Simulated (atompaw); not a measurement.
# cobalt: PAW (atompaw) pseudisation with PBE, scalar-relativistic reference atom.

```
Element                 : cobalt
Generator               : atompaw 4.2.0.5
Type                    : PAW
Functional              : PBE
Relativity              : scalar-relativistic
Frozen core             : [Ne]
Valence charge          : 17
Reference configuration : 3s2 3p6 3d7 4s1.5 4p0 (charge +0.5)
Partial waves           : 3s (bound): rc 1.20 bohr; 4s (bound): rc 1.40 bohr; 3p (bound): rc 1.00 bohr; 4p (bound, empty): rc 1.30 bohr; 3d (bound): rc 1.40 bohr; 3d channel at 2.5 Ry: rc 1.05 bohr
Local potential         : vpsmatchnc scheme with l = 3 at 0 Ry, radius 1.25 bohr
Core correction         : smooth core density matched at 0.85 bohr
Augmentation charge     : sinc compensation charge, radius 1.30 bohr; PAW radius 1.40 bohr; waves and projectors: custom polynom2 7 10 vanderbiltortho
```

All-electron outer shells of the reference configuration (PBE, scalar-relativistic, ld1.x):

| shell | level (eV) | outermost node (bohr) | outermost maximum (bohr) |
| --- | --- | --- | --- |
| 2p | -774.09 | – | 0.17 |
| 3s | -106.61 | 0.31 | 0.66 |
| 3p | -69.85 | 0.28 | 0.68 |
| 3d | -12.39 | – | 0.66 |
| 4s | -8.99 | 0.96 | 2.26 |
| 4p | -4.21 | 1.05 | 2.94 |

Results:

| Quantity | Value |
| --- | --- |
| Lowest eigenvalue of the overlap operator | 0.44 (p channel) |
| Overlap eigenvalues printed by atompaw (projector basis) | 1.02, 2.08, 12, 153, 6.41e+03, 2.73e+05 |
| Share of each valence orbital outside the PAW sphere | 3s 3 %, 4s 94 %, 3p 6 %, 4p 98 %, 3d 22 % |

A Bessel basis up to 400 Ry misses an occupied level by 0.03 Ry, so cutoffs and ghosts were not judged.

Generation and tests took about 3.6 s on one core of a shared server CPU.
